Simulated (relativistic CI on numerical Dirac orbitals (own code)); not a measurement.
Computed by Dirac-Coulomb-Breit CI, KLI orbitals optimised for each configuration, model QED, unscaled Slater integrals (own radial code, finite nucleus).

The strongest absorption lines from the ground level of an ion, among the configurations computed and to levels below about 2860 eV (vacuum wavelength in Å, gf): 11.172 (0.005), 11.224 (0.0056), 11.263 (0.0022), 14.876 (1.6), 15.178 (0.013), 15.224 (1.7), 15.721 (0.012), 16.249 (0.42).

(1) Which ion is it?
A. Es⁷³⁺
B. Es⁷⁷⁺
C. Rg⁸⁷⁺
D. Es⁷⁵⁺

Answers

(1) D. Es⁷⁵⁺ has 24 electrons and the ground level 3s2 3p6 3d6 3F_4; the strongest line goes to 3s2 3p5 3d7 3F°_4. The pattern of lines fixes the number of electrons, and along that sequence the line energies rise steadily with the charge (about as its square where n changes within one kind of shell, about linearly where n is kept but much faster in heavy ions where fine structure, which grows about as Z⁴, sets the gap, and irregularly where shells cross), which fixes Z. Configurations outside the model, such as inner-shell arrays, can give stronger lines. At this charge energies of transitions that change n are usually good to better than 1 %, and those within a shell (Δn = 0) to a few per cent.

LS names give the leading component of a level, which can be under half, so a name can repeat, a term be missing and a line seem to break the LS rules.

Cost: the run behind this needed 1.1 s on one thread (processor not recorded).
